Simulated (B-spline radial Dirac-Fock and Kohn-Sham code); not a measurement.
**Fm⁺: non-radiative channels of the N4 vacancy**

System: Fm⁺, configuration [Rn] 5f12 7s1.

Input of the calculation (task.json; shells as n, l, electrons):

```json
{"items": [{
  "Z": 100,
  "q": 1,
  "cfg": [[1, 0, 2], [2, 0, 2], [2, 1, 6], [3, 0, 2], [3, 1, 6], [3, 2, 10], [4, 0, 2], [4, 1, 6], [4, 2, 10], [4, 3, 14], [5, 0, 2], [5, 1, 6], [5, 2, 10], [5, 3, 12], [6, 0, 2], [6, 1, 6], [7, 0, 1]],
  "A": 257,
  "rrms": 5.8852,
  "do": ["binding", "quiet", "decay"],
  "holes": ["K", "L1", "L2", "L3", "M1", "M2", "M3", "M4", "M5", "N1", "N2", "N3", "N4", "N5", "N6", "N7"]
}]}
```

Command: `python xray_run.py task.json out`

Method: independent-particle rates on relativistic LDA orbitals of the hole state (multipoles up to L = 3, Coulomb Auger matrix elements, transition energies from Dirac-Fock). Computed with a B-spline atomic structure program. Kinetic energies are configuration averages from the vacuum level; the two-hole energies are estimated from single-hole states.

| transition | kinetic energy (eV) | width (meV) | share (%) |
| --- | --- | --- | --- |
| N4-N7O1 | – | 46.5 | 0.7 |
| N4-N5O6 | 33.84 | 44.6 | 0.7 |
| N4-N5O7 | 36.14 | 59.0 | 0.9 |
| N4-N6O2 | – | 786 | 12.6 |
| N4-N7O2 | – | 103 | 1.6 |
| N4-N6O3 | – | 872 | 13.9 |
| N4-N7O3 | – | 57.6 | 0.9 |
| N4-N6O4 | – | 879 | 14.0 |
| N4-N6O5 | – | 912 | 14.6 |
| N4-N7O4 | – | 924 | 14.8 |
| N4-N7O5 | – | 37.8 | 0.6 |
| N4-N6P1 | – | 166 | 2.6 |
| N4-N6P2 | – | 127 | 2.0 |
| N4-O1O4 | 430.5 | 81.4 | 1.3 |
| N4-N6P3 | – | 114 | 1.8 |
| N4-N6O6 | – | 77.9 | 1.2 |
| N4-N6O7 | – | 71.7 | 1.1 |
| N4-O2O4 | 516.3 | 61.0 | 1.0 |
| N4-O1O6 | 581.7 | 20.6 | 0.3 |
| N4-O3O4 | 609.6 | 123 | 2.0 |
| N4-O4O4 | 734.0 | 82.2 | 1.3 |
| N4-O4O5 | 748.0 | 159 | 2.5 |
| N4-O4O6 | 885.8 | 74.2 | 1.2 |
| N4-O4O7 | 887.2 | 101 | 1.6 |

A dash stands for an energy that rests on an unreliable hole state.

Coster-Kronig rates are the weakest part of this model and often come out 1.5 to 2.5 times too large. The listed channels hold 96 % of the non-radiative rate. Summed by principal shells, of 6.26 eV in all: NNO 78.2 %, NOO 13.4 %, NNP 7.3 %, NOP 0.9 %.
